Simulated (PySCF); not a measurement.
Work out the structure from these simulated measurements.

Formula: C6H10F2.

| Quantity | Value |
| --- | --- |
| 1H NMR | chemical shifts (computed TMS as zero) by class: 5.33 (1 H), 5.12 (1 H), 2.62 (2 H), 2.02 (3 H), 1.61 (3 H) ppm [GIAO PBE0/pcSseg-1] |
| Dipole | 2.12 D [PBE0/def2-SVPD] |
| Triplet | lowest triplet excitation (Tamm–Dancoff): 4.33 eV [TDA PBE0/def2-SVPD] |
| Polarisability | 73.9 au [PBE0/def2-SVPD] |
| UV, strongest line | among the 6 lowest singlet transitions: S2 at 7.08 eV (175 nm, f = 0.182) [TDDFT PBE0/def2-SVPD] |
| Rotational structure | rotational constants A, B, C: 3.213, 1.409, 1.254 GHz [GFN2-xTB] |
| 13C NMR | chemical shifts (computed TMS as zero) by class: 151.6 (1 C), 130.7 (1 C), 122.4 (1 C), 51.1 (1 C), 26.2 (1 C), 25.2 (1 C) ppm [GIAO PBE0/pcSseg-1] |

The electronic properties come from PySCF, for the isolated species, density fitting. Levels stand in brackets. NMR shifts are as computed; neighbouring signals can stand in another order in a measured spectrum. Isolated species at its GFN2-xTB geometry (one conformer only). NMR classes are plain means over equivalent atoms (diastereotopic ones count apart unless rotation or inversion swaps them), as if these changed places fast.

Question: Give a SMILES that accounts for the data.

Answer: Numbering: `[CH2:1]=[C:2]([CH3:3])[CH2:4][C:5]([CH3:6])([F:7])[F:8]`. Its formula, C6H10F2, gives 1 degree of unsaturation: 0 rings and 1 π bond in the structure found. 6 carbons fall into 6 classes; from least to most shielded: fully substituted alkene carbon [C2] (151.6 ppm), CF2 carbon [C5] (130.7 ppm), terminal =CH2 carbon [C1] (122.4 ppm), allylic carbon [C4] (51.1 ppm), allylic carbon [C3] (26.2 ppm), methyl carbon [C6] (25.2 ppm). Hydrogen classes from least to most shielded: 1 H on a terminal =CH2 carbon, C1 (5.33 ppm), 1 H on a terminal =CH2 carbon, C1 (5.12 ppm), 2 H on an allylic carbon, C4 (2.62 ppm), 3 H on an allylic carbon, C3 (2.02 ppm, a mean of values up to 0.6 ppm apart in this geometry), 3 H on a methyl carbon, C6 (1.61 ppm, a mean of values up to 0.6 ppm apart in this geometry). The optimised geometry has point group C1 and is an asymmetric top. Structure: `C=C(C)CC(C)(F)F`. Computed isomers that give other values at the same levels: `FC1(F)CCCCC1` (smallest rotational constant: 1.516 GHz; this holds for the one conformer computed); `CCC/C(F)=C(/C)F` (13C chemical shifts (computed TMS as zero) by class: 159.3 (1 C), 159.1 (1 C), 32.2 (1 C), 22.5 (1 C), 14.8 (1 C), 14.3 (1 C) ppm); `CCC/C(F)=C(\C)F` (rotational constant A: 3.404 GHz; this holds for the one conformer computed). The assignments are read from this structure; whether some other isomer fits the data as well wasn't checked.

Conformer computed: `[CH2:1]=[C:2]([CH3:3])[CH2:4][C:5]([CH3:6])([F:7])[F:8]`: C1–C2–C4–C5 -100°, C2–C4–C5–C6 53°.

Timing: 5 timed runs behind this (inputs of 18 atoms) took 26 to 69 s of wall time each (median 48 s), on one thread of Arm Neoverse V1 (where recorded). Of these: PBE0/pcSseg-1 NMR shielding (2 runs), 26 to 30 s each; TDDFT PBE0/def2-SVPD, 48 s. Each time covers all that its run computed. Some hosts were shared, so the times are rough.
